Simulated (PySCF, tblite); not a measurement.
Isomers of C8H9NO. Method: GFN2-xTB as coded in tblite; computed harmonic values from a numerical Hessian at the method's own geometry, unscaled. The method is semi-empirical: single wavenumbers can be off by several per cent or more. One conformer each.

Electronic energies: PBE0/pcSseg-1 single points on the GFN2-xTB geometries (PySCF, gas phase).

```tsv
SMILES	electronic energy, lowest = 0 (kcal/mol)
C=C/C=C(\OC)C(=C)C#N	14.0
CC#CC#C[C@@H](C)NC=O	22.0
C=C(C)c1cc[n+]([O-])cc1	3.0
C=C1C=C/C1=C/NC(C)=O	0.0
C=CCc1cc[n+]([O-])cc1	8.0
```

Task: How do GFN2-xTB zero-point energies change the relative energies?

Result: 
| SMILES | ZPE (kcal/mol) | of it from modes above 1550 cm⁻¹ | electronic (kcal/mol) | with ZPE, lowest = 0 (kcal/mol) | lowest mode (cm⁻¹) | rings |
| --- | --- | --- | --- | --- | --- | --- |
| C=C1C=C/C1=C/NC(C)=O | 92.3 | 47.8 | 0.0 | 0.0 | 59 | 1 |
| C=C(C)c1cc[n+]([O-])cc1 | 94.2 | 44.4 | 3.0 | 4.8 | 55 | 1 |
| C=CCc1cc[n+]([O-])cc1 | 94.1 | 44.3 | 8.0 | 9.8 | 26 | 1 |
| C=C/C=C(\OC)C(=C)C#N | 91.1 | 49.7 | 14.0 | 12.8 | 27 | 0 |
| CC#CC#C[C@@H](C)NC=O | 91.2 | 48.2 | 22.0 | 20.9 | 14i | 0 |

The zero-point energies span 3.1 kcal/mol, from `C=C/C=C(\OC)C(=C)C#N` to `C=C(C)c1cc[n+]([O-])cc1`. Slightly imaginary modes are left out of the zero-point energy: `CC#CC#C[C@@H](C)NC=O` 13.6i cm⁻¹. The order is unchanged.

Task: And how do the electronic energies of GFN2-xTB itself compare?

Result: `C=C1C=C/C1=C/NC(C)=O` 7.5; `C=C(C)c1cc[n+]([O-])cc1` 0.0; `C=CCc1cc[n+]([O-])cc1` 5.2; `C=C/C=C(\OC)C(=C)C#N` 30.1; `CC#CC#C[C@@H](C)NC=O` 23.4 kcal/mol, lowest = 0. Against the energies above, taken from the same isomer `C=C1C=C/C1=C/NC(C)=O`, the largest difference is 10.5 kcal/mol.

Task: What do entropy and thermal enthalpy add at 298.15 K and 1 bar (rigid rotor, harmonic oscillator, one conformer each)?

Result: 
| SMILES | point group | symmetry number | S (cal/(mol K)) | H − H(0) (kcal/mol) | ZPE + H − H(0) − TS (kcal/mol) |
| --- | --- | --- | --- | --- | --- |
| C=C1C=C/C1=C/NC(C)=O | Cs | 1 | 101.4 | 7.18 | 69.2 |
| C=C(C)c1cc[n+]([O-])cc1 | C1 | 1 | 93.4 | 6.30 | 72.6 |
| C=CCc1cc[n+]([O-])cc1 | C1 | 1 | 96.5 | 6.34 | 71.7 |
| C=C/C=C(\OC)C(=C)C#N | C1 | 1 | 105.8 | 7.73 | 67.3 |

Not tabulated: `CC#CC#C[C@@H](C)NC=O` (lowest mode only 14i cm⁻¹).

Wall times with 19 atoms in the input, where recorded: PBE0/pcSseg-1 NMR shielding in PySCF (5 runs), 28 to 75 s each. They ran on one thread of various Arm Neoverse and Intel Xeon processors (where recorded). The times give a sense of scale. Some hosts were shared with other jobs.
